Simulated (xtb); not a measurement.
The xtb input:
```
$ xtb mol.xyz --gfn 2 --chrg -1 --opt vtight --json

# file mol.xyz
5

C     -0.85064160     0.10103949    -0.01216055
C      0.42733529     0.37108020     0.04130958
Cl    -1.52337560    -1.52686529    -0.00280094
H      1.17803085    -0.42745087    -0.00243349
H      0.74152577     1.38762343     0.01477276
```

### Question
What does this run give for the HOMO-LUMO gap, total energy at the end of the optimisation?

### Answer

```yaml
HOMO-LUMO gap: 4.47 eV
total_energy_at_the_end_of_the_optimisation: -9.9544 Eh
```
